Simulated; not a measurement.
Values are calculated unless marked as measured or tabulated.
Bi+, configuration [Hg] 6p2 (the NIST ground configuration). Code: a radial shooting solver on a logarithmic mesh with Libxc functionals. Model: scalar-relativistic Kohn-Sham, SCAN, spin-polarised, spherical densities, finite nucleus; open shells are filled with parallel spins first (spin-orbit coupling, left out, can overturn this in heavy ions); meta-GGA in the generalised Kohn-Sham scheme; Fermi nuclear charge, rms radius 5.5211 fm.

Radial electron density D(r) = 4 pi r^2 rho(r):

```
   r/bohr * D(r) (the largest magnitude, 154, reaches the edge; | marks zero)
0.0008181 |  *
 0.001109 |    *
 0.001503 |       *
 0.002036 |           *
  0.00276 |                 *
  0.00377 |                       *
  0.00511 |                              *
 0.006925 |                                     *
 0.009386 |                                        *
  0.01272 |                                        *
  0.01724 |                                    *
  0.02336 |                                     *
  0.03166 |                                            *
  0.04291 |                                                      *
  0.05816 |                                                     *
  0.07945 |                                            *
   0.1077 |                                               *
   0.1459 |                                                   *
   0.1978 |                                    *
   0.2681 |                              *
   0.3633 |                                   *
   0.4923 |                     *
   0.6673 |          *
   0.9043 |        *
    1.226 |    *
    1.661 | *
    2.269 |*
    3.075 *
    4.168 *
    5.649 *
    7.656 *
```

D(r) has 4 maxima, at r = 0.0103, 0.0488, 0.136, 0.346 bohr, and minima at 0.0202, 0.0868, 0.245 bohr, inside which lie 1.87, 10.96, 30.03 electrons.

The calculation behind this needed 0.37 s of wall time on one thread (processor not recorded).
